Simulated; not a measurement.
Relaxation of Ta(C5H4Me)2(SH)2 (C12H16S2Ta) with UKS PBE-D4/def2-SVP.

```sh
$ dft run in.yaml --threads 2 --pin off --events-out ev --progress --plain --max-ram 22528MiB --backend cuda --devices 0, --max-vram 18GiB
```

```yaml
crystal:
  periodic: [false, false, false]
  atoms:
    - {symbol: C, position_ang: [0.486280, -0.271840, 2.217230]}
    - {symbol: C, position_ang: [1.823370, -0.375720, 2.883840]}
    - {symbol: C, position_ang: [-0.203060, 0.927520, 1.895460]}
    - {symbol: C, position_ang: [-1.471580, 0.582100, 1.402900]}
    - {symbol: C, position_ang: [-1.572810, -0.830320, 1.402130]}
    - {symbol: C, position_ang: [-0.371250, -1.357220, 1.909640]}
    - {symbol: C, position_ang: [-0.712130, 0.937870, -1.905290]}
    - {symbol: C, position_ang: [-0.893570, 2.426640, -1.910880]}
    - {symbol: C, position_ang: [0.423640, 0.237010, -2.388010]}
    - {symbol: C, position_ang: [0.158070, -1.141930, -2.326280]}
    - {symbol: C, position_ang: [-1.118460, -1.322020, -1.763150]}
    - {symbol: C, position_ang: [-1.667670, -0.034570, -1.526740]}
    - {symbol: S, position_ang: [2.021880, 1.293880, 0.008960]}
    - {symbol: S, position_ang: [1.998440, -1.872230, -0.080520]}
    - {symbol: Ta, position_ang: [0.149790, -0.263550, -0.104970]}
    - {symbol: H, position_ang: [2.354890, -1.260250, 2.524480]}
    - {symbol: H, position_ang: [1.693720, -0.462180, 3.964260]}
    - {symbol: H, position_ang: [2.427060, 0.507610, 2.671080]}
    - {symbol: H, position_ang: [0.154910, 1.932240, 2.079070]}
    - {symbol: H, position_ang: [-2.255820, 1.274220, 1.123960]}
    - {symbol: H, position_ang: [-2.450130, -1.400880, 1.123860]}
    - {symbol: H, position_ang: [-0.162680, -2.402240, 2.098190]}
    - {symbol: H, position_ang: [-1.671640, 2.725960, -1.207550]}
    - {symbol: H, position_ang: [-1.184940, 2.761500, -2.908870]}
    - {symbol: H, position_ang: [0.040350, 2.924150, -1.640620]}
    - {symbol: H, position_ang: [1.307540, 0.692100, -2.814450]}
    - {symbol: H, position_ang: [0.815590, -1.926890, -2.673710]}
    - {symbol: H, position_ang: [-1.636560, -2.264680, -1.641420]}
    - {symbol: H, position_ang: [-2.676240, 0.166240, -1.188430]}
    - {symbol: H, position_ang: [2.828660, 0.820700, -0.931010]}
    - {symbol: H, position_ang: [1.364340, -3.023230, -0.293170]}
basis:
  gaussian: {orbitals: def2-SVP}
magnetization: {spin_polarized: true, initial_magnetization: 1}
hamiltonian: {xc: pbe, dispersion: d4}
scf: {lower_state_search: "off"}
output: {orbitals: {seedname: orbitals}}
relax: {f_tol: 0.03, max_steps: 70}
```

It took 23 s on 2 threads of AMD EPYC 7R13 on a shared host and a share (18 GiB) of an NVIDIA H100 80GB HBM3, peak host memory 1 GiB.

Positions (Å) and forces (eV/Å) at steps 1, 2, 3, 4, 6 of 6:

```xyz
31
step=1 energy=-35890.2680 eV
C     0.486   -0.272    2.217    1.018   -0.065    1.134
C     1.823   -0.376    2.884   -0.489    0.049   -0.195
C    -0.203    0.928    1.895   -0.148    0.466    0.470
C    -1.472    0.582    1.403   -0.600    0.263    0.180
C    -1.573   -0.830    1.402   -0.617   -0.179    0.309
C    -0.371   -1.357    1.910   -0.270   -0.475    0.464
C    -0.712    0.938   -1.905   -0.377    1.401   -0.260
C    -0.894    2.427   -1.911    0.130   -0.625    0.043
C     0.424    0.237   -2.388    0.179   -0.022   -0.808
C     0.158   -1.142   -2.326    0.152   -0.352   -0.794
C    -1.118   -1.322   -1.763   -0.453   -0.555   -0.282
C    -1.668   -0.035   -1.527   -0.559    0.022   -0.184
S     2.022    1.294    0.009   -0.008    1.033    0.640
S     1.998   -1.872   -0.081    1.025    0.227    0.096
Ta    0.150   -0.264   -0.105    0.523   -0.248    0.006
H     2.355   -1.260    2.524    0.275   -0.358   -0.189
H     1.694   -0.462    3.964   -0.088   -0.043    0.646
H     2.427    0.508    2.671    0.327    0.363   -0.107
H     0.155    1.932    2.079    0.240    0.475   -0.024
H    -2.256    1.274    1.124   -0.304    0.334   -0.271
H    -2.450   -1.401    1.124   -0.353   -0.279   -0.264
H    -0.163   -2.402    2.098    0.173   -0.461   -0.030
H    -1.672    2.726   -1.208   -0.388    0.227    0.343
H    -1.185    2.761   -2.909   -0.199    0.256   -0.546
H     0.040    2.924   -1.641    0.435    0.260    0.165
H     1.308    0.692   -2.814    0.431    0.199   -0.041
H     0.816   -1.927   -2.674    0.335   -0.321   -0.027
H    -1.637   -2.265   -1.641   -0.162   -0.480    0.164
H    -2.676    0.166   -1.188   -0.406    0.120    0.256
H     2.829    0.821   -0.931    0.637   -0.378   -0.713
H     1.364   -3.023   -0.293   -0.458   -0.853   -0.182
31
step=2 energy=-35890.6900 eV
C     0.472   -0.264    2.346    0.462    0.011    0.074
C     1.804   -0.366    3.025   -0.192    0.009   -0.210
C    -0.212    0.941    1.975    0.130    0.211   -0.045
C    -1.476    0.593    1.443   -0.251    0.200   -0.268
C    -1.584   -0.828    1.462   -0.251   -0.163   -0.343
C    -0.386   -1.356    2.006    0.024   -0.224   -0.023
C    -0.750    0.953   -1.975   -0.049    0.474    0.133
C    -0.922    2.444   -1.934    0.024   -0.262   -0.045
C     0.372    0.244   -2.518    0.168    0.030   -0.087
C     0.113   -1.146   -2.458    0.197   -0.126    0.044
C    -1.145   -1.336   -1.830   -0.229   -0.255    0.174
C    -1.691   -0.039   -1.562   -0.201   -0.059    0.292
S     2.091    1.437   -0.095   -0.315   -0.424    0.074
S     2.085   -2.015   -0.159   -0.161    0.680    0.192
Ta    0.213   -0.279   -0.115    0.285   -0.041   -0.085
H     2.344   -1.257    2.662    0.094   -0.125   -0.021
H     1.667   -0.450    4.118    0.005   -0.016    0.185
H     2.422    0.519    2.806    0.096    0.124   -0.023
H     0.177    1.959    2.091    0.044    0.039    0.041
H    -2.229    1.292    1.053    0.050   -0.024    0.074
H    -2.436   -1.411    1.088    0.008   -0.013    0.045
H    -0.151   -2.416    2.139    0.033   -0.068    0.053
H    -1.681    2.741   -1.190   -0.098    0.055    0.078
H    -1.248    2.821   -2.922   -0.048    0.084   -0.107
H     0.033    2.933   -1.673    0.131    0.067    0.036
H     1.283    0.707   -2.902    0.075    0.055   -0.051
H     0.802   -1.937   -2.762    0.073   -0.050   -0.059
H    -1.631   -2.297   -1.623    0.005   -0.011   -0.042
H    -2.677    0.160   -1.123    0.022    0.008   -0.052
H     2.957    0.793   -0.930    0.039   -0.001    0.010
H     1.384   -3.141   -0.442   -0.174   -0.185   -0.045
31
step=3 energy=-35890.7395 eV
C     0.484   -0.271    2.317    0.051    0.006    0.127
C     1.817   -0.375    2.994   -0.107    0.012   -0.027
C    -0.205    0.938    1.952   -0.013    0.011   -0.033
C    -1.475    0.591    1.415   -0.031    0.048   -0.045
C    -1.584   -0.836    1.426   -0.045   -0.025   -0.006
C    -0.385   -1.366    1.985   -0.027    0.000   -0.051
C    -0.763    0.958   -1.966   -0.008    0.092   -0.001
C    -0.936    2.448   -1.932    0.032   -0.116    0.000
C     0.360    0.248   -2.521    0.020    0.013    0.019
C     0.109   -1.148   -2.452    0.023   -0.014    0.027
C    -1.156   -1.343   -1.825   -0.055   -0.022    0.058
C    -1.702   -0.042   -1.546   -0.044   -0.074   -0.045
S     2.116    1.338   -0.040   -0.126    0.046   -0.056
S     2.111   -1.916   -0.069   -0.268    0.110   -0.155
Ta    0.206   -0.283   -0.125    0.325    0.072    0.126
H     2.358   -1.272    2.636    0.013   -0.016   -0.002
H     1.682   -0.453    4.093    0.005    0.001    0.033
H     2.439    0.511    2.771    0.017    0.015   -0.009
H     0.183    1.957    2.080    0.016   -0.016   -0.002
H    -2.233    1.295    1.044    0.057   -0.021    0.026
H    -2.442   -1.419    1.065    0.041    0.006    0.026
H    -0.156   -2.427    2.133    0.019    0.005    0.000
H    -1.699    2.751   -1.189   -0.014    0.018    0.009
H    -1.263    2.827   -2.924   -0.007    0.028   -0.006
H     0.021    2.940   -1.671    0.015    0.025    0.006
H     1.269    0.715   -2.914    0.013    0.013    0.008
H     0.799   -1.936   -2.767    0.023   -0.005   -0.008
H    -1.645   -2.307   -1.632    0.025    0.019   -0.011
H    -2.693    0.156   -1.118    0.037    0.000   -0.021
H     3.022    0.741   -0.871   -0.054   -0.041    0.017
H     1.359   -3.018   -0.347    0.068   -0.189   -0.003
31
step=4 energy=-35890.7605 eV
C     0.485   -0.265    2.321    0.025   -0.015    0.053
C     1.815   -0.370    2.998   -0.051   -0.001   -0.036
C    -0.199    0.945    1.948   -0.054   -0.003    0.007
C    -1.472    0.601    1.413   -0.004   -0.004    0.013
C    -1.584   -0.827    1.427   -0.006    0.015    0.017
C    -0.385   -1.359    1.983   -0.041    0.018    0.006
C    -0.762    0.959   -1.964   -0.021    0.047   -0.009
C    -0.936    2.448   -1.924    0.011   -0.061   -0.008
C     0.367    0.252   -2.514    0.004   -0.034   -0.001
C     0.120   -1.145   -2.445   -0.006    0.024   -0.038
C    -1.148   -1.345   -1.824   -0.031    0.022    0.008
C    -1.701   -0.046   -1.552    0.007   -0.047   -0.023
S     2.087    1.355   -0.048   -0.003   -0.017   -0.055
S     2.070   -1.936   -0.107   -0.025   -0.007   -0.019
Ta    0.203   -0.278   -0.124    0.091   -0.062    0.051
H     2.354   -1.271    2.644    0.007   -0.003    0.003
H     1.682   -0.443    4.098    0.007    0.002    0.007
H     2.442    0.512    2.770    0.006    0.001   -0.002
H     0.193    1.962    2.075    0.007   -0.008    0.003
H    -2.227    1.306    1.046    0.020    0.005   -0.004
H    -2.444   -1.408    1.073    0.019   -0.005   -0.001
H    -0.157   -2.420    2.133    0.010    0.008   -0.001
H    -1.702    2.748   -1.183   -0.004    0.010    0.000
H    -1.260    2.833   -2.915   -0.002    0.017    0.002
H     0.020    2.940   -1.657    0.001    0.008    0.001
H     1.277    0.723   -2.901   -0.001    0.004    0.005
H     0.815   -1.931   -2.758    0.002    0.015   -0.001
H    -1.634   -2.310   -1.635    0.018    0.002    0.001
H    -2.695    0.149   -1.132    0.009    0.005    0.005
H     2.971    0.726   -0.878    0.010    0.008    0.010
H     1.405   -3.105   -0.367   -0.001    0.054    0.007
31
step=6 energy=-35890.7630 eV
C     0.480   -0.264    2.329    0.004   -0.002   -0.011
C     1.811   -0.372    3.001   -0.002   -0.002   -0.001
C    -0.199    0.947    1.951   -0.001    0.003    0.000
C    -1.470    0.607    1.411   -0.001   -0.009   -0.003
C    -1.588   -0.820    1.428   -0.004    0.015   -0.003
C    -0.393   -1.355    1.991    0.000   -0.001   -0.007
C    -0.765    0.956   -1.963   -0.007   -0.006    0.000
C    -0.943    2.444   -1.918   -0.001   -0.003    0.001
C     0.365    0.255   -2.517    0.000   -0.002   -0.002
C     0.125   -1.142   -2.453    0.005    0.008    0.000
C    -1.140   -1.350   -1.827   -0.005    0.004    0.011
C    -1.699   -0.054   -1.552    0.004   -0.008    0.003
S     2.093    1.349   -0.066   -0.001   -0.001   -0.010
S     2.072   -1.935   -0.111   -0.014   -0.015    0.002
Ta    0.210   -0.283   -0.123    0.006    0.008    0.001
H     2.344   -1.279    2.653   -0.001    0.002    0.005
H     1.685   -0.434    4.103    0.003    0.002   -0.004
H     2.443    0.504    2.762    0.000   -0.003    0.000
H     0.199    1.963    2.075    0.002   -0.004    0.002
H    -2.217    1.316    1.035    0.004    0.003    0.002
H    -2.446   -1.401    1.069    0.002   -0.004    0.002
H    -0.167   -2.416    2.141    0.001    0.001    0.002
H    -1.709    2.741   -1.175    0.000    0.000   -0.002
H    -1.268    2.834   -2.906    0.001    0.001    0.004
H     0.012    2.938   -1.649   -0.002    0.000   -0.001
H     1.272    0.732   -2.904   -0.002    0.002    0.002
H     0.824   -1.922   -2.769    0.002    0.004   -0.002
H    -1.618   -2.318   -1.637    0.003   -0.001   -0.004
H    -2.691    0.136   -1.126    0.002    0.002   -0.001
H     2.988    0.716   -0.881   -0.004   -0.002    0.012
H     1.389   -3.093   -0.371    0.008    0.009    0.004
```

In the def2 sets Ta takes a core potential; there is no spin–orbit coupling.
